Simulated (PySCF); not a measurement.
$^{15}$N chemical shifts

No relativistic terms, a single conformation, in vacuum, rapidly exchanging positions averaged. Geometry: GFN2-xTB; NMR shieldings at PBE0/pcSseg-1/GIAO; PySCF 2.14.0 with density-fitted response routines.

Shieldings were converted by a linear fit to measured shifts: $^{15}$N (scatter 6.3 ppm rms vs CH3NO2, solution or neat liquid). Occasional misses reach two or three times the rms, and more in compound classes unlike the fitted ones.

Q: Give the $^{15}$N shifts of `C=N/C=C(/F)OC(F)(F)F`, `Fc1cccnc1`, `[H]/N=C\[C@@H]1[C@H]2C=C[C@@H](/C=N/[H])[C@H]21`, `C/N=C\c1ccncc1C`.

A: 
```tsv
compound	environment	δ (ppm)
C=N/C=C(/F)OC(F)(F)F	imine nitrogen	-46.3
Fc1cccnc1	pyridine-type ring nitrogen	-54.6
[H]/[N:2]=[CH:3]\[C@@H:4]1[C@H:5]2[CH:6]=[CH:7][C@@H:8](/[CH:9]=[N:10]/[H])[C@@H:12]12	N10: imine nitrogen	-66.9
[H]/[N:2]=[CH:3]\[C@@H:4]1[C@H:5]2[CH:6]=[CH:7][C@@H:8](/[CH:9]=[N:10]/[H])[C@@H:12]12	N2: imine nitrogen	-69.2
[CH3:1]/[N:2]=[CH:3]\[c:4]1[cH:5][cH:6][n:7][cH:8][c:9]1[CH3:10]	N2: imine nitrogen	-33.0
[CH3:1]/[N:2]=[CH:3]\[c:4]1[cH:5][cH:6][n:7][cH:8][c:9]1[CH3:10]	N7: pyridine-type ring nitrogen	-57.8
```

Run times: 4 timed runs behind this (PBE0/pcSseg-1 NMR shielding; inputs of 11 to 20 atoms) took 13 to 82 s of wall time each, on one thread of Arm Neoverse V2 (where recorded). Some hosts were shared with other jobs.
